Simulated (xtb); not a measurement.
xtb input:

```bash
xtb mol.xyz --gfn 2 --ohess tight --chrg 0 --uhf 0
```
mol.xyz:
```
2

Be     0.01915877    -0.01687466    -1.24616542
Be    -0.03251692     0.01684574     1.20643544
```

### Question
Predict the final energy.

### Answer
-1.15321 Eh (GFN2-xTB).
